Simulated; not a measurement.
Values are calculated unless marked as measured or tabulated.
Species: Tm4+. Configuration: [Xe] 4f11 (the NIST ground configuration).

Code: a radial shooting solver on a logarithmic mesh with Libxc functionals. Model: scalar-relativistic Kohn-Sham, PBEsol, spin-unpolarised, spherical densities, finite nucleus; Fermi nuclear charge, rms radius 5.2256 fm.

Energy parts (eV):
total: -368942.45
kinetic: 400913.03
electron-nucleus: -903319.31
Hartree: 141052.91
exchange-correlation: -7589.08

Orbitals (lengths in bohr, moments of r in powers of bohr; <r^-3> diverges for s and p1/2; r(max) is where P^2 peaks):
| orbital | occ. | eigenvalue (eV) | <1/r> | <r^4> | r(max) | <r^-3> |
|---|---|---|---|---|---|---|
| 1s | 2 | -59306.92 | 79.04 | 8.088e-07 | 0.01262 | - |
| 2s | 2 | -10053.40 | 18.42 | 0.0001250 | 0.07192 | - |
| 2p | 6 | -8885.428 | 16.96 | 0.00009548 | 0.05855 | 15120 |
| 3s | 2 | -2303.913 | 6.797 | 0.004701 | 0.2033 | - |
| 3p | 6 | -1950.140 | 6.340 | 0.004976 | 0.2002 | 3277 |
| 3d | 10 | -1512.660 | 6.007 | 0.003892 | 0.1633 | 432.9 |
| 4s | 2 | -498.6915 | 2.879 | 0.1130 | 0.4641 | - |
| 4p | 6 | -382.0993 | 2.633 | 0.1492 | 0.4852 | 747.4 |
| 4d | 10 | -227.1226 | 2.333 | 0.2271 | 0.5000 | 83.50 |
| 4f | 11 | -56.7668 | 1.803 | 1.005 | 0.4881 | 12.81 |
| 5s | 2 | -101.4707 | 1.125 | 3.576 | 1.070 | - |
| 5p | 6 | -72.6100 | 0.9600 | 6.502 | 1.207 | 108.8 |
| 5d | 0 | -38.3080 | 0.6899 | 24.04 | 1.568 | 7.234 |
| 6s | 0 | -33.7454 | 0.4808 | 88.93 | 2.511 | - |

The highest occupied level is 4f at -56.767 eV. The density falls to 0.001 e/bohr^3 at r = 2.95 bohr.

Cost: the calculation behind this took 0.19 s (wall time) on one thread (processor not recorded).
